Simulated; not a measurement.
Task: The mean radii <r> (bohr) of the occupied orbitals of an atom or ion are listed with their occupations. Method: Dirac Kohn-Sham, PBE, spin-unpolarised, spherical densities, point nucleus; computed with a radial shooting solver on a logarithmic mesh with Libxc functionals.

| orbital | occ. | <r> |
|---|---|---|
| 1s1/2 | 2 | 0.01364 |
| 2s1/2 | 2 | 0.05646 |
| 2p1/2 | 2 | 0.04574 |
| 2p3/2 | 4 | 0.05596 |
| 3s1/2 | 2 | 0.1468 |
| 3p1/2 | 2 | 0.1379 |
| 3p3/2 | 4 | 0.1562 |
| 3d3/2 | 4 | 0.1346 |
| 3d5/2 | 6 | 0.1400 |
| 4s1/2 | 2 | 0.3147 |
| 4p1/2 | 2 | 0.3123 |
| 4p3/2 | 4 | 0.3457 |
| 4d3/2 | 4 | 0.3391 |
| 4d5/2 | 6 | 0.3486 |
| 4f5/2 | 5.14286 | 0.3288 |
| 4f7/2 | 6.85714 | 0.3331 |

Name the element and its charge. Open shells, if any, are shared by 2j + 1.

Result: Z = 92, uranium, charge +34: U34+ in [Kr] 4d10 4f12. The 1s radius gives Z: for a bare nucleus <r> = (2 gamma + 1)/(2Z) with gamma = sqrt(1 - (Z/c)^2), 0.01349 bohr for Z = 92, and screening makes it slightly larger (0.01364 here). The occupations add up to 58, and the charge is Z minus that.

The run behind this took 0.12 s on one thread (processor not recorded).
